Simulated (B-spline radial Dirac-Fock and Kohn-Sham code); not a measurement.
**Radiative decay of the M3 hole in Es⁴⁺**

System: the Es⁴⁺ ion in the configuration [Rn] 5f9, inside a Watson sphere of charge -4 and radius 1.6 Å (a model of the Madelung potential; inside it an electron's potential energy is raised by 36.0 eV).

Model: a relativistic independent-particle model: LDA orbitals of the hole state, radiative multipoles to third order, Auger rates from the Coulomb interaction with a continuum orbital, Dirac-Fock energies. Program: a radial atomic solver.

```csv
line,multipole,energy (eV),rate (s⁻¹),share (%)
M3-M4,E1,650.4,2.85e+11,0.0858
M3-M5,E1,898.7,7.29e+12,2.20
M3-N1,E1,3380.8,5.26e+13,15.8
M3-N2,E2,3576.0,1.95e+11,0.0588
M3-N3,E2,3929.5,1.67e+11,0.0503
M3-N4,E1,4236.4,2.41e+13,7.26
M3-N5,E1,4299.5,1.77e+14,53.4
M3-N6,E2,4705.4,5.12e+11,0.154
M3-N7,E2,4722.2,3.05e+12,0.920
M3-O1,E1,4831.1,1.40e+13,4.23
M3-O4,E1,5124.4,5.76e+12,1.74
M3-O5,E1,5137.9,4.35e+13,13.1
M3-P1,E1,5214.0,3.01e+12,0.907
M3-O7,E2,5271.7,1.91e+11,0.0575
```

The listed lines hold 100.0 % of the radiative rate. The radiative width is 0.218 eV in the length form and 0.218 eV in the velocity form; the two differ because the transition energies are not eigenvalue differences of the potential that gave the orbitals.

Values without a named source are computed, but for edge energies of neutral atoms, which are taken from tables.
